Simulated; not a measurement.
Charge is removed step by step from the 6d (averaged over the sub-levels emptied) level of neutral thorium, starting from [Rn] 6d2 7s2. All-electron calculation, Dirac Kohn-Sham, PBEsol, spin-unpolarised, spherical densities, point nucleus; open shells are shared between the two j in proportion to 2j + 1. Program: a radial shooting solver on a logarithmic mesh with Libxc functionals.

[
 {"removed (e)": "0", "E - E(0) (eV)": "0.000", "eigenvalue (eV)": "-3.105", "E minus straight line (eV)": "0.000"},
 {"removed (e)": "0.25", "E - E(0) (eV)": "0.960", "eigenvalue (eV)": "-4.593", "E minus straight line (eV)": "-0.594"},
 {"removed (e)": "0.5", "E - E(0) (eV)": "2.303", "eigenvalue (eV)": "-6.166", "E minus straight line (eV)": "-0.805"},
 {"removed (e)": "0.75", "E - E(0) (eV)": "4.050", "eigenvalue (eV)": "-7.815", "E minus straight line (eV)": "-0.613"},
 {"removed (e)": "1", "E - E(0) (eV)": "6.217", "eigenvalue (eV)": "-9.534", "E minus straight line (eV)": "0.000"}
]

Removing the whole electron costs 6.217 eV by Delta-SCF, against 3.105 eV from minus the eigenvalue at the starting occupation. Slater's transition state (half an electron removed) gives 6.166 eV. Integrating minus the eigenvalue over the occupation (Janak's theorem) gives 6.217 eV. The mean slope of the eigenvalue, de/dn, is 6.43 eV per electron. Ionisation energy of Th in the NIST Atomic Spectra Database: 6.307 eV (measured).

Beside tabulated values, note that spin-unpolarised runs miss the spin-polarisation part of the exchange energy of open shells.

Cost: 5 timed runs behind this took 0.29 to 0.3 s of wall time each (median 0.29 s), on one thread of Arm Neoverse N1. The hosts were shared with other jobs.
